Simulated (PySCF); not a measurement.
C2H5FO2Si. Atoms are numbered in the order given.

```xyz
11

F     -1.6710    -0.0024     0.0000
C     -0.2936    -0.0747     0.0000
Si     0.4371     1.7199     0.0000
O      0.1717    -0.9246    -1.0328
C      0.6750    -1.7751     0.0000
O      0.1717    -0.9246     1.0328
H      1.9334     1.5985     0.0000
H     -0.0300     2.4347    -1.2334
H     -0.0300     2.4347     1.2334
H      1.7880    -1.8363     0.0000
H      0.2229    -2.7953     0.0000
```

Coordinates come from a PBE-D3(BJ)/def2-SVP optimisation. This is a generated structure with no PubChem entry under its InChIKey; it may be hypothetical.

Level of theory: PBE-D3(BJ)/def2-SVP in PySCF.

Frequencies are harmonic and unscaled.

```json
[
 {"mode": "1", "ν (cm⁻¹)": "123", "IR (km/mol)": "1.9", "moving atoms (share of kinetic energy)": "C 38 %, H 33 %, Si 14 %"},
 {"mode": "2", "ν (cm⁻¹)": "144", "IR (km/mol)": "0.1", "moving atoms (share of kinetic energy)": "H 81 %, O 9 %"},
 {"mode": "3", "ν (cm⁻¹)": "207", "IR (km/mol)": "0.0", "moving atoms (share of kinetic energy)": "O 54 %, H 32 %"},
 {"mode": "4", "ν (cm⁻¹)": "226", "IR (km/mol)": "1.6", "moving atoms (share of kinetic energy)": "F 44 %, O 22 %, H 17 %, C 11 %"},
 {"mode": "5", "ν (cm⁻¹)": "395", "IR (km/mol)": "16.5", "moving atoms (share of kinetic energy)": "Si 54 %, O 24 %, F 13 %, H 9 %"},
 {"mode": "6", "ν (cm⁻¹)": "426", "IR (km/mol)": "0.8", "moving atoms (share of kinetic energy)": "O 44 %, F 31 %, H 14 %, C 11 %"},
 {"mode": "7", "ν (cm⁻¹)": "564", "IR (km/mol)": "5.8", "moving atoms (share of kinetic energy)": "H 32 %, F 29 %, O 21 %, C 12 %"},
 {"mode": "8", "ν (cm⁻¹)": "605", "IR (km/mol)": "44.8", "moving atoms (share of kinetic energy)": "H 68 %, O 17 %, Si 12 %"},
 {"mode": "9", "ν (cm⁻¹)": "624", "IR (km/mol)": "40.4", "moving atoms (share of kinetic energy)": "H 51 %, F 29 %, Si 11 %"},
 {"mode": "10", "ν (cm⁻¹)": "860", "IR (km/mol)": "257.6", "moving atoms (share of kinetic energy)": "H 88 %, Si 8 %"},
 {"mode": "11", "ν (cm⁻¹)": "902", "IR (km/mol)": "14.8", "moving atoms (share of kinetic energy)": "H 95 %"},
 {"mode": "12", "ν (cm⁻¹)": "904", "IR (km/mol)": "23.8", "moving atoms (share of kinetic energy)": "H 93 %"},
 {"mode": "13", "ν (cm⁻¹)": "926", "IR (km/mol)": "35.6", "moving atoms (share of kinetic energy)": "O 82 %, C 14 %"},
 {"mode": "14", "ν (cm⁻¹)": "952", "IR (km/mol)": "0.0", "moving atoms (share of kinetic energy)": "C 54 %, O 39 %"},
 {"mode": "15", "ν (cm⁻¹)": "1009", "IR (km/mol)": "83.1", "moving atoms (share of kinetic energy)": "C 47 %, O 32 %, H 21 %"},
 {"mode": "16", "ν (cm⁻¹)": "1035", "IR (km/mol)": "263.2", "moving atoms (share of kinetic energy)": "C 58 %, O 18 %, F 14 %, H 10 %"},
 {"mode": "17", "ν (cm⁻¹)": "1054", "IR (km/mol)": "0.1", "moving atoms (share of kinetic energy)": "H 91 %"},
 {"mode": "18", "ν (cm⁻¹)": "1087", "IR (km/mol)": "123.7", "moving atoms (share of kinetic energy)": "C 54 %, O 29 %, H 13 %"},
 {"mode": "19", "ν (cm⁻¹)": "1120", "IR (km/mol)": "54.5", "moving atoms (share of kinetic energy)": "H 51 %, C 38 %, O 8 %"},
 {"mode": "20", "ν (cm⁻¹)": "1163", "IR (km/mol)": "104.3", "moving atoms (share of kinetic energy)": "C 80 %, O 12 %"},
 {"mode": "21", "ν (cm⁻¹)": "1337", "IR (km/mol)": "10.2", "moving atoms (share of kinetic energy)": "H 70 %, C 24 %"},
 {"mode": "22", "ν (cm⁻¹)": "1488", "IR (km/mol)": "3.6", "moving atoms (share of kinetic energy)": "H 89 %, C 10 %"},
 {"mode": "23", "ν (cm⁻¹)": "2179", "IR (km/mol)": "34.4", "moving atoms (share of kinetic energy)": "H 99 %"},
 {"mode": "24", "ν (cm⁻¹)": "2196", "IR (km/mol)": "92.1", "moving atoms (share of kinetic energy)": "H 96 %"},
 {"mode": "25", "ν (cm⁻¹)": "2200", "IR (km/mol)": "82.2", "moving atoms (share of kinetic energy)": "H 96 %"},
 {"mode": "26", "ν (cm⁻¹)": "2931", "IR (km/mol)": "104.0", "moving atoms (share of kinetic energy)": "H 95 %"},
 {"mode": "27", "ν (cm⁻¹)": "2991", "IR (km/mol)": "44.5", "moving atoms (share of kinetic energy)": "H 89 %, C 11 %"}
]
```
